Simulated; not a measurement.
Molecule: BH2 (charge -1, singlet). 
Geometry from a B3LYP-D3(BJ)/def2-TZVP optimisation:
SMILES: [BH2-]
```xyz
3

B     -0.2176    -0.0297    -0.0544
H      0.4359    -0.5187     0.8912
H      0.6519     0.6671    -0.6190
```
Charge -1, spin multiplicity 1.

Basis-set convergence of Hartree-Fock and CCSD correlation energies (hartree) with the program. Cores are frozen in MP2, double hybrids, RPA and coupled cluster. Open shells: UHF or UKS. Spin-orbit coupling is left out. Non-relativistic. This anion needs diffuse functions, which these sets lack.

```
basis       functions      E(HF)  E(corr, CCSD)
----------  ---------  ---------  -------------
def2-SVP           24  -25.67544       -0.11790
def2-TZVPP         59  -25.71532       -0.14250
def2-QZVPP        117        ___            ___
```

Task: Fill in the missing entries.

Result: 
- def2-QZVPP, E(HF): -25.71886
- def2-QZVPP, E(corr, CCSD): -0.14803
